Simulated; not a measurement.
The radium ion Ra3+, 85 electrons, occupied as [Xe] 4f14 5d10 6s1.5 6p5 6d0.5 (fractional occupations, a model configuration). Method: scalar-relativistic Kohn-Sham, MS2 meta-GGA, spin-unpolarised, spherical densities, finite nucleus; meta-GGA in the generalised Kohn-Sham scheme; Fermi nuclear charge, rms radius 5.7211 fm; computed with a radial shooting solver on a logarithmic mesh with Libxc functionals.

Normalised radial functions P(r) = r R(r), r in bohr:

```
   r/bohr * 4f, o 5p (the largest magnitude, 1.67, reaches the edge; | marks zero, & curves that meet)
0.0006625                             &
0.0009051                             &
 0.001227                             &
 0.001662                             &
 0.002271                             &
 0.003078                             &
 0.004171                             *o
 0.005699                             *o
 0.007723                             * o
  0.01047                             * o
   0.0143                             *   o
  0.01938                             *    o
  0.02627                             *     o
  0.03588                             *     o
  0.04863                             |*  o
  0.06591                            o| *
  0.09004                       o     |    *
    0.122                     o       |         *
   0.1654                          o  |                *
   0.2259                             |       o               *
   0.3062                             |           o              *
   0.4183                             | o                     *
   0.5669               o             |               *
   0.7684        o                    |       *
     1.05              o              | *
    1.423                       o     *
    1.928                            o*
    2.634                             &
     3.57                             &
    4.838                             &
    6.609                             &
    8.958                             &
```

4f: eigenvalue -300.01 eV, 0 radial nodes, <r> = 0.388 bohr, 90 % of the charge inside 0.605 bohr. 5p: eigenvalue -187.39 eV, 3 radial nodes at r = 0.0633, 0.182, 0.434 bohr, <r> = 0.825 bohr, 90 % of the charge inside 1.18 bohr.

Time and hardware: the calculation behind this took 0.14 s on one thread (processor not recorded).
